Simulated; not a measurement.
The gradient vanishes at this geometry of C2H9NSi.

```xyz
13

C      1.3282    -0.6329    -0.0625
N      0.0285    -0.0239    -0.2063
C     -1.0451    -0.9768    -0.3480
Si    -0.2712     1.5702     0.3601
H     -1.5100     2.0650    -0.2970
H     -0.4729     1.6997     1.8382
H      0.9007     2.4119     0.0009
H     -1.9943    -0.4620    -0.5137
H     -0.8661    -1.6301    -1.2113
H     -1.1610    -1.6226     0.5358
H      1.4115    -1.2501     0.8452
H      1.5449    -1.2806    -0.9214
H      2.1067     0.1322    -0.0202
```
Charge 0, spin multiplicity 1.

Task: Is this stationary point a minimum or a saddle point for PBE0/def2-TZVP, restricted? Give the evidence from the Hessian.

Result: Minimum. Modes (cm⁻¹): 123, 138, 221, 244, 266, 358, 679, 691, 715, 914, 971, 972, 1034, 1093, 1120, 1169, 1241, 1325, 1441, 1468, 1471, 1480, 1500, 1521, 2158, 2219, 2226, 2976, 2981, 3032, 3039, 3111, 3113.
